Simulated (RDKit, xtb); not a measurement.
System: C4H8Se2 (charge 0, singlet). SMILES: C1[Se]CCC[Se]1

Atoms: C1, C2, Se3, C4, Se5, C6, H7, H8, H9, H10, H11, H12, H13, H14. Bonds: C1-C2, C1-C6, C1-H7, C1-H8, C2-Se3, C2-H9, C2-H10, Se3-C4, C4-Se5, C4-H11, C4-H12, Se5-C6, C6-H13, C6-H14.

Optimised bond lengths (Å) and angles (degrees) at several levels: GFN-FF with xtb; UFF with RDKit; GFN2-xTB with xtb.

```json
[
 {"coordinate": "C1-C2", "GFN-FF": "1.531", "UFF": "1.531", "GFN2-xTB": "1.521"},
 {"coordinate": "C1-H7", "GFN-FF": "1.100", "UFF": "1.112", "GFN2-xTB": "1.095"},
 {"coordinate": "C1-H8", "GFN-FF": "1.098", "UFF": "1.111", "GFN2-xTB": "1.093"},
 {"coordinate": "C2-Se3", "GFN-FF": "1.928", "UFF": "1.953", "GFN2-xTB": "1.971"},
 {"coordinate": "C2-H9", "GFN-FF": "1.094", "UFF": "1.110", "GFN2-xTB": "1.091"},
 {"coordinate": "C2-H10", "GFN-FF": "1.092", "UFF": "1.111", "GFN2-xTB": "1.093"},
 {"coordinate": "Se3-C4", "GFN-FF": "1.922", "UFF": "1.945", "GFN2-xTB": "1.960"},
 {"coordinate": "C4-Se5", "GFN-FF": "1.922", "UFF": "1.945", "GFN2-xTB": "1.960"},
 {"coordinate": "C2-C1-C6", "GFN-FF": "113.6", "UFF": "112.6", "GFN2-xTB": "113.6"},
 {"coordinate": "C2-C1-H7", "GFN-FF": "111.0", "UFF": "108.1", "GFN2-xTB": "107.9"},
 {"coordinate": "C2-C1-H8", "GFN-FF": "107.7", "UFF": "110.1", "GFN2-xTB": "109.7"},
 {"coordinate": "H7-C1-H8", "GFN-FF": "105.4", "UFF": "107.5", "GFN2-xTB": "107.7"},
 {"coordinate": "C1-C2-Se3", "GFN-FF": "113.8", "UFF": "111.9", "GFN2-xTB": "113.6"}
]
```
